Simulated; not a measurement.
A set of 12 reactions (group exchange), with CCSD(T)/CBS values in kJ/mol:

| reaction | ΔE |
| --- | --- |
| `CCOC(=S)S` + GeH₄ → `C[CH2][GeH3]` + `OC(=S)S` | -69.4 |
| `N#[C][SnH3]` + `NC(F)S` → `N#[C][SnH2][F]` + `NCS` | -100.3 |
| `[SeH][SiH2]Br` + `[OH][AlH][SiH3]` → `[OH][AlH][SiH2][SeH]` + `[SiH3]Br` | -0.2 |
| `C[SiH](N)O[SiH3]` + `NC[SiH2]O` → `NC([SiH3])[SiH2]O` + `C[SiH](N)O` | 116.2 |
| `C[Si@H]1C[C@H]1F` + `BC=C` → `B/C=C/C` + `FC1C[SiH2]1` | 27.3 |
| `CN[BH][AlH2]` + `C/C=C/S` → `C/C=[CH]/[AlH2]` + `CNBS` | -150.5 |
| `CCCCCCCCO` + `CCCCCCCC` → `CCCCCCCCCCO` + `CCCCCC` | 4.3 |
| `B[CH2][GeH3]` + `C[SiH2]O` → `O[SiH2][CH2][GeH3]` + `BC` | 14.1 |
| `C=C[Se][GeH3]` + `N=C(F)C=O` → `O=C[Se][GeH3]` + `C=CC(=N)F` | -60.6 |
| `S=C[SiH2][SeH]` + `C#CN` → `NC#C[SeH]` + `[SiH3]C=S` | 104.2 |
| `OC(F)[SiH2][SiH3]` + `C=CSC` → `CS[SiH2][SiH3]` + `C=CC(O)F` | -102.9 |
| `OCOB[SiH3]` + `C1=NC1` → `BOCO` + `[SiH3]C1C=N1` | -14.4 |

Computed with an electronic-structure code on PBE0-D4/def2-TZVP structures; ΔE is electronic, products minus reactants. CCSD(T)/CBS adds triple-zeta CCSD(T) − MP2 to the extrapolated MP2 energy (def2 sets, frozen cores). This one scheme is used for every species. Double bonds are as drawn, so ΔE can hold a change between cis and trans. Functionals use def2-TZVPP. B3LYP here is the variant with VWN-RPA as its local correlation; programs differ in this. Elements past krypton have def2 core potentials. For Br, Ge, Se, Sn outer-core shells are correlated without core-valence functions, which leaves a few kJ/mol of doubt a bond. Scalar relativity is left out up to krypton. One conformer a species, not always the lowest.

Problem. Give the mean, mean absolute and largest difference (level minus CCSD(T)/CBS, kJ/mol) for: PBE-D4, r2SCAN-D4, PBE0-D4, ωB97M-V, B2PLYP, B3LYP, HF/def2-TZVPP, MP2/def2-TZVPP, CCSD/def2-TZVPP, CCSD(T)/def2-TZVPP, MP2/def2-QZVPP, SCS-MP2/def2-QZVPP, MP2/CBS(def2), CCSD/CBS(def2). (Estimate.)

Solution. The calculation gave: 
```csv
level,mean,mean absolute,largest
PBE-D4,1.3,9.3,18.0
r2SCAN-D4,0.5,5.6,15.1
PBE0-D4,0.9,5.5,17.6
ωB97M-V,0.6,2.7,14.3
B2PLYP,0.5,4.7,-11.1
B3LYP,1.9,6.6,-14.6
HF/def2-TZVPP,1.7,9.2,27.8
MP2/def2-TZVPP,-1.8,3.1,-8.1
CCSD/def2-TZVPP,0.9,3.2,11.0
CCSD(T)/def2-TZVPP,0.7,2.6,12.0
MP2/def2-QZVPP,-2.3,2.7,-8.1
SCS-MP2/def2-QZVPP,-1.0,3.1,-8.1
MP2/CBS(def2),-2.5,3.2,-8.3
CCSD/CBS(def2),0.2,1.5,4.0
```

The largest T1 diagnostic in the set is 0.017, for `OC(=S)S` (customary mark 0.02).

CCSD(T)/CBS is a level of theory with its own doubt, and the functionals carry their triple-zeta basis error, so these figures describe this set and don't rank the functionals.

Wall times of runs on species here (5 to 33 atoms): PBE-D4/def2-TZVPP single point (48 runs), 0.6 to 12 s each on 2 to 10 threads, plus one NVIDIA H100 GPU for 6 of the runs; B97M-V/def2-TZVPP single point (38 runs), 1.4 to 19 s each on 2 to 10 threads, plus one NVIDIA H100 GPU for 3 of the runs; CCSD(T)/def2-QZVPP single point (7 runs), 5.5 s to 2.9 min each on 2 to 4 threads, plus one NVIDIA H100 GPU for 4 of the runs; PBE0-D4/def2-TZVP vibrational analysis (35 runs), 15 s to 4.9 min each on 2 to 4 threads. They ran on various AMD EPYC, Arm Neoverse and Intel Xeon processors (where recorded). Some hosts and some GPUs were shared, and the program was a development build.
